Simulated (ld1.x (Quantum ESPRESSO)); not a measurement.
curium: ultrasoft pseudisation with PW91, scalar-relativistic reference atom.

```json
{
 "Element": "Cm (Z = 96)",
 "Generator": "ld1.x (Quantum ESPRESSO) 7.5",
 "Type": "ultrasoft",
 "Functional": "PW91",
 "Relativity": "scalar-relativistic",
 "Frozen core": "[Rn]",
 "Valence charge": "10",
 "Reference configuration": "5f7 6d1 7s2 7p0",
 "Partial waves": "7s (bound): rcut 3.45, rcutus 3.75 bohr; 7s channel at 1.1 Ry: rcut 3.45, rcutus 3.75 bohr; 7p (bound, empty): rcut 3.65, rcutus 4.05 bohr; 7p channel at 0.85 Ry: rcut 3.65, rcutus 4.05 bohr; 6d (bound): rcut 3.00, rcutus 3.60 bohr; 6d channel at 0.35 Ry: rcut 3.00, rcutus 3.60 bohr; 5f (bound): rcut 0.75, rcutus 1.00 bohr; 5f channel at 0.85 Ry: rcut 0.75, rcutus 1.00 bohr",
 "Local potential": "all-electron potential smoothed inside 1.40 bohr (lloc = -2)",
 "Core correction": "Bessel-smoothed model core inside 0.80 bohr",
 "Augmentation charge": "built from norm-conserving waves at rcut, not smoothed further"
}
```

All-electron outer shells of the reference configuration (PW91, scalar-relativistic, ld1.x):

```tsv
shell	level (eV)	outermost node (bohr)	outermost maximum (bohr)
6s	-56.11	0.72	1.23
6p	-25.99	0.82	1.49
5f	-6.83	0.40	0.91
7s	-4.57	1.60	3.23
6d	-2.05	0.98	2.25
7p	-1.15	2.06	4.76
```

Is the overlap operator S = 1 + Σ q|β⟩⟨β| positive definite (Bessel basis up to 400 Ry)?

No: its lowest eigenvalue is -0.542, in the s channel, so the generalised eigenproblem breaks down once the basis is large enough.

Tests: 5f7 6d1 7s1 7p0; 5f7 6d1 7s0 7p0; 5f7 6d0 7s0 7p0; 5f7 6d0 7s2 7p1; 5f8 6d0 7s2 7p0; 5f7 6d0 7s2 7p0; 5f7 6d1 7s0 7p1. Which has the largest error in its energy relative to the reference configuration, and how large is it?

5f8 6d0 7s2 7p0, with -403 meV (all-electron minus pseudo) on -3.43 eV.

The ghost test of this file was not conclusive. Its overlap operator is not positive definite in a basis up to 400 Ry (lowest eigenvalue s -0.54, p -0.0002), so the file is unfit for use: the generalised eigenproblem breaks down once the basis is large enough, and its test numbers describe a broken file.

The calculation behind this took 3.9 s on one thread (processor not recorded).
